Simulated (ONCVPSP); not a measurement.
# platinum ONCV: all-electron and pseudo phase curves

platinum (Pt), optimised norm-conserving Vanderbilt (ONCV), made with ONCVPSP 4.0.1 (PBE, fully relativistic). Core [Kr] 4d10 4f14, reference 5s2 5p6 5d9 6s0.5 6p0.5. Waves: 5s+6s: rc 1.50 bohr, ncon 3, nbas 6, qcut 7.4 1/bohr, 2 projectors; 5p+6p: rc 2.20 bohr, ncon 3, nbas 6, qcut 5.2 1/bohr, 2 projectors; 5d: rc 2.15 bohr, ncon 4, nbas 9, qcut 8.8 1/bohr, 2 projectors, debl 3.5 Ha. Local part: polynomial inside 1.05 bohr (lpopt 5, dvloc0 0 Ha). Core correction: polynomial model core, fcfact 0.35.

Open shells are filled in proportion to 2j + 1.

The phase is arctan(r·R′/R) of the radial function R(r), unwrapped; energies in Ha, scanned from -5 to 5 Ha. A pole is an energy at which the radial function vanishes at the test radius. The pseudo phase is shifted by a multiple of π to meet the all-electron one at the reference energy, and phase errors are pseudo minus all-electron; the curves can meet again beyond the range given. Levels narrower than the energy grid can be missing from the lists of poles. Where the grid stepped over a known ghost or core level, its pole and its step of π were put in at the level’s energy.

Question: For each channel, where are the poles, and over which energies does the pseudopotential scatter like the atom?

Answer:

```tsv
channel	radius (bohr)	reference energy (Ha)	poles, all-electron	poles, pseudo	unbroken range about the reference energy with phases within 0.05 rad	phase error 1 Ha above the reference energy (rad)
s	1.52	-0.24	-3.18	-3.18, 3.51	below 2.7	-0.001
p3/2	2.23	-0.05	-1.86, 3.07	-1.86, -0.86, 3.22	-0.9 to 4.6	+0.005
p1/2	2.23	-0.07	-2.45, 2.56	-2.45, 2.61	below 4.4	+0.002
d5/2	2.18	-0.25	0.23	0.23	the whole range	-0.000
d3/2	2.18	-0.29	0.13	0.13	the whole range	-0.000
```

Note: ghosts flagged at negative energy: p3/2 at -23.3 eV; GHOST(+) flagged for s at 97.1 eV, p1/2 at 135.4 eV. A true bound ghost makes a file unfit for plane-wave use.

Phases in the p1/2 channel:

```tsv
E (Ha)	all-electron	pseudo
-4.96	1.391	1.391
-4.48	1.377	1.377
-4.00	1.359	1.359
-3.52	1.333	1.333
-3.04	1.281	1.282
-2.56	-0.318	-0.317
-2.08	-1.801	-1.801
-1.60	-1.889	-1.889
-1.12	-1.997	-1.997
-0.64	-2.205	-2.205
-0.16	-2.762	-2.762
0.32	-3.811	-3.810
0.80	-4.319	-4.317
1.28	-4.512	-4.510
1.76	-4.612	-4.609
2.24	-4.677	-4.673
2.72	-4.729	-4.724
3.20	-4.777	-4.771
3.68	-4.832	-4.826
4.16	-4.908	-4.919
4.64	-5.051	-5.353
```

The ONCVPSP run behind this took 11 s of wall time on one thread (processor not recorded).
